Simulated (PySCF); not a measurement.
Cards and structures have been mixed up. Pair them.

Structures:
1. `[OH2]->[Ti](<-[OH2])([F])([F])([F])[F]`
2. `N#CCC#CC#CC`
3. `CCSCCC#N`
4. `CP(C)(=C)C`

Card P (geometry PBE0-D3(BJ)/def2-SVP):
* Rotational constants A, B, C: 1.974, 1.826, 1.644 GHz
* Static isotropic polarisability (CAM-B3LYP/def2-SVPD): 50.6 au
* HOMO energy (CAM-B3LYP/def2-SVPD): -12.14 eV
* Vertical ionisation energy (ΔSCF CAM-B3LYP/def2-SVPD): 13.13 eV
* Lowest singlet excitation (TDDFT CAM-B3LYP/def2-SVPD): 6.84 eV (181 nm, f = 0.000)

Card Q (geometry PBE0-D3(BJ)/def2-SVP):
- Rotational constants A, B, C: 3.643, 3.537, 3.267 GHz
- Static isotropic polarisability (CAM-B3LYP/def2-SVPD): 79.4 au
- HOMO energy (CAM-B3LYP/def2-SVPD): -6.05 eV
- Strongest line among the 6 lowest singlet transitions (TDDFT CAM-B3LYP/def2-SVPD): S1 at 4.51 eV (275 nm, f = 0.050)
- Lowest singlet excitation (TDDFT CAM-B3LYP/def2-SVPD): 4.51 eV (275 nm, f = 0.050)
- Dipole moment (CAM-B3LYP/def2-SVPD): 3.35 D

Card R (geometry PBE0-D3(BJ)/def2-SVP):
- Rotational constants A, B, C: 4.161, 1.019, 0.881 GHz
- Static isotropic polarisability (CAM-B3LYP/def2-SVPD): 85.8 au
- Point group: C1
- Dipole moment (CAM-B3LYP/def2-SVPD): 3.77 D
- Lowest singlet excitation (TDDFT CAM-B3LYP/def2-SVPD): 5.58 eV (222 nm, f = 0.000)

Card S (geometry PBE0-D3(BJ)/def2-SVP):
* Rotational constants A, B, C: 9.761, 0.613, 0.581 GHz
* Static isotropic polarisability (CAM-B3LYP/def2-SVPD): 94.9 au
* Dipole moment (CAM-B3LYP/def2-SVPD): 4.47 D
* Lowest singlet excitation (TDDFT CAM-B3LYP/def2-SVPD): 4.65 eV (267 nm, f = 0.000)
* Strongest line among the 6 lowest singlet transitions (TDDFT CAM-B3LYP/def2-SVPD): S5 at 6.76 eV (183 nm, f = 0.013)
* Point group: Cs

Species are written as SMILES; each is one conformer at its optimised geometry, gas phase, non-relativistic unless stated; the electronic structure was computed with PySCF and density fitting.

Q: Which card belongs to which structure?

A: P = 1, Q = 4, R = 3, S = 2. What ties each card to its structure:
- 1 (card P), F4H4O2Ti, monoisotopic mass 160.0 u, 7 heavy atoms: an asymmetric top with C = 1.644 GHz; polarisability 50.6 au for 78 electrons, the smallest shown.
- 2 (card S), C7H5N, monoisotopic mass 103.0 u, 8 heavy atoms: point group Cs; an asymmetric top with C = 0.581 GHz, the lowest such constant on the cards; polarisability 94.9 au for 54 electrons, the largest shown; dipole 4.47 D.
- 3 (card R), C5H9NS, monoisotopic mass 115.0 u, 7 heavy atoms: point group C1; an asymmetric top with C = 0.881 GHz; polarisability 85.8 au for 62 electrons; dipole 3.77 D.
- 4 (card Q), C4H11P, monoisotopic mass 90.1 u, 5 heavy atoms: an asymmetric top with C = 3.267 GHz, the highest such constant on the cards; polarisability 79.4 au for 50 electrons; dipole 3.35 D.

Wall times with 11 to 16 atoms in the input: TDDFT CAM-B3LYP/def2-SVPD (4 runs), 26 s to 10 min each; PBE0-D3(BJ)/def2-SVP geometry optimisation (4 runs), 48 s to 6.4 min each. They ran on one thread of Arm Neoverse V1 or Intel Xeon at 2.5 GHz (where recorded). The times give a sense of scale, and aren't a controlled comparison. Some hosts were shared, so the times are rough.
